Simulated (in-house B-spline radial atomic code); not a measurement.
Inner levels of thorium as electrons are removed. A shift is the extra binding of the orbital against the neutral atom ([Rn] 6d3/2(2) 7s2). The density at the nucleus is averaged over the nuclear charge. Computed with an all-electron radial atomic-structure program (B-spline basis): Dirac-Hartree-Fock, jj configuration that fills j = l - 1/2 first, finite nuclei.

A number in brackets counts the electrons of a j subshell.

```
 ion                         configuration  shift of 4p3/2 (eV)  shift of 3d3/2 (eV)  shift of 4f5/2 (eV)  radius of 4p3/2 (bohr)  radius of 3d3/2 (bohr)  radius of 4f5/2 (bohr)  Σ<r²> (bohr²)  change of density at nucleus (bohr⁻³)
  Th                     [Rn] 6d3/2(2) 7s2                    0                    0                    0                 0.36491                 0.13914                 0.36696         114.04                                      -
 Th+                     [Rn] 6d3/2(1) 7s2               7.6446               7.6421               7.6263                  0.3649                 0.13914                 0.36695         91.842                                  92.62
Th2+                [Rn] 5f5/2(1) 6d3/2(1)               7.7158               7.8031               7.8675                 0.36491                 0.13914                 0.36691         62.963                                -287.44
Th3+                         [Rn] 5f5/2(1)               17.153                17.25               17.292                 0.36491                 0.13914                 0.36689         52.459                                -254.32
Th4+                [Xe] 4f14 5d10 6s2 6p6                    ?                    ?                    ?                       ?                       ?                       ?              ?                                      ?
Th5+  [Xe] 4f14 5d10 6s2 6p1/2(2) 6p3/2(3)               47.265               47.471               47.275                 0.36489                 0.13914                 0.36685         42.733                                 -27.11
Th6+  [Xe] 4f14 5d10 6s2 6p1/2(2) 6p3/2(2)                    ?                    ?                    ?                       ?                       ?                       ?              ?                                      ?
Th7+  [Xe] 4f14 5d10 6s2 6p1/2(2) 6p3/2(1)               77.313               77.937               77.459                 0.36489                 0.13914                 0.36671         34.159                                 209.05
Th8+           [Xe] 4f14 5d10 6s2 6p1/2(2)                    ?                    ?                    ?                       ?                       ?                       ?              ?                                      ?
Th9+           [Xe] 4f14 5d10 6s2 6p1/2(1)               110.93               112.02               111.12                 0.36484                 0.13913                  0.3665         27.257                                 354.06
```

Q: Fill in the row of Th4+.

A: shift of 4p3/2 (eV): 33.214; shift of 3d3/2 (eV): 33.262; shift of 4f5/2 (eV): 33.169; radius of 4p3/2 (bohr): 0.36488; radius of 3d3/2 (bohr): 0.13914; radius of 4f5/2 (bohr): 0.3669; Σ<r²> (bohr²): 47.64; change of density at nucleus (bohr⁻³): -133.67.

Q: Fill in the row of Th6+.

A: shift of 4p3/2 (eV): 61.976; shift of 3d3/2 (eV): 62.374; shift of 4f5/2 (eV): 62.05; radius of 4p3/2 (bohr): 0.36489; radius of 3d3/2 (bohr): 0.13914; radius of 4f5/2 (bohr): 0.36679; Σ<r²> (bohr²): 38.264; change of density at nucleus (bohr⁻³): 87.01.

Q: Fill in the row of Th8+.

A: shift of 4p3/2 (eV): 93.248; shift of 3d3/2 (eV): 94.134; shift of 4f5/2 (eV): 93.474; radius of 4p3/2 (bohr): 0.36489; radius of 3d3/2 (bohr): 0.13913; radius of 4f5/2 (bohr): 0.36662; Σ<r²> (bohr²): 30.362; change of density at nucleus (bohr⁻³): 338.21.

Cost: 10 timed runs behind this took 1.1 to 2.2 s of wall time each (median 1.4 s), on one thread (processor not recorded).
